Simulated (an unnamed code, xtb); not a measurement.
One start, two levels: C2H5ClSi2 (intended: SMILES [SiH3][SiH2]C#CCl), bond Si1-H6 stretched by 1.4 A.

```xyz
10

Si     0.3851    -0.4722     1.6639
Si     0.2828     1.0395     0.0241
C     -0.1617     0.2085    -1.5271
C     -0.4569    -0.3448    -2.5560
Cl    -0.8800    -1.1388    -4.0309
H     -2.1724    -1.7445     1.9454
H      1.4018    -1.4817     1.3330
H      0.7449     0.1956     2.9234
H      1.5926     1.6903    -0.1257
H     -0.7361     2.0482     0.3498
```
Charge 0, spin multiplicity 1.

With GFN2-xTB in xtb the first stationary point (minimum) lies 73.7 kcal/mol below the start; the intended bonds are there; point group Cs.

### Question
What does B3LYP (VWN5)-D3(BJ)/def2-TZVP, restricted (unnamed code) give from the same start?

### Answer
The same connectivity: the first stationary point (minimum) lies 87.5 kcal/mol below the start; the intended bonds are there; point group Cs.
Bond lengths (Å): Si1–Si2 2.346, Si1–H6 1.483, Si1–H7 1.483, Si1–H8 1.484, Si2–C3 1.822, Si2–H9 1.482, Si2–H10 1.482, C3–C4 1.210, C4–Cl5 1.633; angles (°): Si2–Si1–H6 109.9, Si2–Si1–H7 109.9, Si2–Si1–H8 110.1, H6–Si1–H7 109.0, H6–Si1–H8 108.9, H7–Si1–H8 108.9, Si1–Si2–C3 108.9, Si1–Si2–H9 110.6, Si1–Si2–H10 110.7, C3–Si2–H9 109.0, C3–Si2–H10 109.0, H9–Si2–H10 108.6, Si2–C3–C4 177.3, C3–C4–Cl5 179.6.  Bonds are judged by distance (1.2 times the sum of covalent radii, 1.32 for bridging hydrogen, 1.5 where pieces are held stiffly; atoms across a flat four-ring of two O, N, S or halogen bridges, and doubly bridged s-block atoms, are not joined).
